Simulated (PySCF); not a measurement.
Several orderings of computed values.

Each SMILES stands for a single optimised conformer of the isolated species, non-relativistic unless stated; the electronic structure was computed with PySCF and density fitting.

Dipoles, sizes and rotational constants follow the conformer. The torsions of the flexible species, by atom-mapped SMILES:
- `[CH3:1][C:2](=[S:3])[CH2:4][SiH2:5][Si@@H:6]([Cl:7])[CH2:8][Cl:9]`: C1–C2–C4–Si5 76°, C2–C4–Si5–Si6 55°, C4–Si5–Si6–Cl7 -78°, Si5–Si6–C8–Cl9 50°
- `[CH3:1][C:2]([CH3:3])([CH3:4])[C:5]1=[CH:6][CH2:7][O:8][CH2:9]1`: C1–C2–C5–C6 117°
- `[CH3:1][CH2:2][C@@H:3]1[O:4][C:5](=[O:6])[C:7](=[O:8])[O:9][C@H:10]1[CH3:11]`: C1–C2–C3–O4 -59°
- `[CH:1]#[C:2][SiH2:3][Si@H:4]1[CH2:5][C@@H:6](/[CH:7]=[N:8]/[CH3:9])[CH2:10]1`: C2–Si3–Si4–C5 137°, C5–C6–C7–N8 57°
- `[NH2:1][SiH2:2][n:3]1[cH:4][cH:5][n:6][c:7]1[F:8]`: N1–Si2–N3–C4 132°, H–N1–Si2–N3 42°, H–N1–Si2–N3 -176°
- `[CH3:1]/[C:2](=[CH:3]/[CH2:4][F:5])[CH2:6][C:7]([F:8])([F:9])[F:10]`: C2–C3–C4–F5 50°, C1–C2–C6–C7 -89°, C2–C6–C7–F8 63°
- `[CH3:1][O:2][C:3](=[O:4])[O:5][CH2:6][C:7]([CH3:8])([CH3:9])[CH3:10]`: C1–O2–C3–O4 1°, O2–C3–O5–C6 178°, C3–O5–C6–C7 -106°, O5–C6–C7–C8 60°
- `[CH2:1]=[CH:2][Si@H:3]([NH:4][CH3:5])[CH:6]([F:7])[F:8]`: C1–C2–Si3–N4 159°, C2–Si3–N4–C5 -171°, C2–Si3–C6–F7 -58°
- `[CH3:1]/[C:2](=[CH:3]/[CH2:4][C:5]([F:6])([F:7])[F:8])[CH2:9][F:10]`: C2–C3–C4–C5 -121°, C3–C4–C5–F6 -178°, C1–C2–C9–F10 129°

The conformers of `CCOP(=O)(O[SiH3])OCC`, `COC[C@@H]1CCSSC1` and `CCOC(=O)C(=O)OC1CC1` aren't listed.

Problem. Rank by HOMO energy, lowest first (PBE0/pcSseg-1 at GFN2-xTB geometries).
A. `n1([SiH2]N)c(F)ncc1`
B. `CCOP(=O)(O[SiH3])OCC`
C. `C#C[SiH2][Si@H]1C[C@@H](/C=N/C)C1`
D. `CC(=S)C[SiH2][Si@@H](Cl)CCl`
E. `CC[C@@H]1OC(=O)C(=O)O[C@H]1C`
F. `CC(C)(C)C1=CCOC1`

Solution. B (-8.43 eV), E (-8.10 eV), C (-7.27 eV), A (-6.67 eV), F (-6.54 eV), D (-6.43 eV).

Problem. By how much do the two ends of that ranking differ?

Solution. By 2.00 eV, between `CC(=S)C[SiH2][Si@@H](Cl)CCl` and `CCOP(=O)(O[SiH3])OCC`.

Problem. Rank by dipole moment, lowest first (PBE0/pcSseg-1 at GFN2-xTB geometries).
A. `COC(=O)OCC(C)(C)C`
B. `N[SiH2]N1C=CN=C1F`
C. `CC(C)(C)C1=CCOC1`
D. `C/C(=C/CF)CC(F)(F)F`

Solution. A (0.44 D), C (2.03 D), D (2.26 D), B (4.21 D).

Problem. Give the two extremes of that set in atomic units.

Solution. `COC(=O)OCC(C)(C)C`: 0.17 au; `N[SiH2]n1ccnc1F`: 1.66 au.

Problem. Rank by HOMO–LUMO gap, highest first (PBE0/pcSseg-1 at GFN2-xTB geometries).
A. `CCOC(=O)C(=O)OC1CC1`
B. `CCOP(=O)(O[SiH3])OCC`
C. `COC[C@@H]1CCSSC1`
D. `C#Cc1pc(C)oc1C`

Solution. B (8.59 eV), A (6.31 eV), C (6.04 eV), D (5.64 eV).

Problem. Rank by smallest rotational constant, highest first (GFN2-xTB).
A. `CC(C)(C)C1=CCOC1`
B. `C#Cc1c(C)oc(C)p1`
C. `CC(=S)C[SiH2][Si@@H](Cl)CCl`
D. `N[SiH2]n1ccnc1F`
E. `C/C(=C/CC(F)(F)F)CF`
F. `C=C[Si@H](NC)C(F)F`

Solution. D (1.081 GHz), A (1.008 GHz), F (0.852 GHz), B (0.784 GHz), E (0.619 GHz), C (0.474 GHz).

Time and hardware: 13 timed runs behind this (PBE0/pcSseg-1 NMR shielding; inputs of 14 to 24 atoms) took 29 s to 3.2 min of wall time each (median 54 s), on one thread of various Arm Neoverse and Intel Xeon processors (where recorded). Some hosts were shared with other jobs.
